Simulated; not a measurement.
Isolated molecules relaxed with PBE0-D4/def2-TZVP; ΔE leaves out vibrations. CCSD(T)/CBS is the MP2 limit (def2-TZVPP, def2-QZVPP) plus CCSD(T) − MP2 in def2-TZVPP, frozen cores. DFT in def2-TZVPP. For Br outer-core shells are correlated without core-valence functions, which leaves a few kJ/mol of doubt a bond. Scalar relativity is left out up to krypton. One conformer a species, not always the lowest.

`[NH2][AlH][O]CF` + HBr → `[NH2][AlH][Br]` + `OCF`  (ligand exchange at the Al–O bond)

```tsv
level	ΔE (kJ/mol)	difference from CCSD(T)/CBS
PBE-D4	-31.6	-1.8
B97M-V	-24.3	5.5
B2PLYP	-26.2	3.6
PBE-QIDH	-35.6	-5.8
BLYP	-23.2	6.6
r2SCANh	-31.0	-1.2
r2SCAN0	-33.0	-3.2
RPA@PBE/def2-TZVPP	-22.2	7.6
SCS-MP2/def2-TZVPP	-26.7	3.1
HF/def2-QZVPP	-32.9	-3.1
CCSD(T)/CBS	-29.8	0
```

What do rigid-rotor, harmonic-oscillator terms from PBE0-D4/def2-TZVP frequencies (298.15 K, 1 bar) make of the CCSD(T)/CBS value? (An estimate is asked.)

Computed: ΔZPE = +12.8 kJ/mol, ΔH = -20.0 kJ/mol, ΔS = 11 J/(mol·K), ΔG = -23.2 kJ/mol. Modes under 50 cm⁻¹ make the entropy rough.

Largest T1 diagnostic among the species: 0.012.

Leaving LDA and LC-ωPBE aside and taking each functional with its dispersion term where it has one, the values, not all of them listed here, spread over 16.8 kJ/mol, from HSE06-D4 to BLYP-D4. LDA lies +7.8 kJ/mol from PBE without D4. In def2-TZVPP, CCSD(T) changes the Hartree–Fock value by +8.1 kJ/mol (the triples alone add +0.3 kJ/mol) and MP2 changes it by +5.3 kJ/mol.

CCSD(T)/CBS has its own doubt, a few kJ/mol and more with outer-core shells, so smaller differences from it don't rank the levels.

Wall-clock times of runs on species here (2 to 10 atoms): BLYP-D4/def2-TZVPP single point (4 runs), 0.44 to 2.5 s each; PBE0-D4/def2-TZVPP single point (4 runs), 0.5 to 3 s each; MP2/def2-QZVPP single point (3 runs), 4.3 to 16 s each; PBE0-D4/def2-TZVP vibrational analysis (4 runs), 3.5 to 80 s each. They ran on 2 to 4 threads of AMD EPYC 7R13 or Intel Xeon 6975P-C (where recorded). Some hosts were shared with other jobs. The program was a development build.
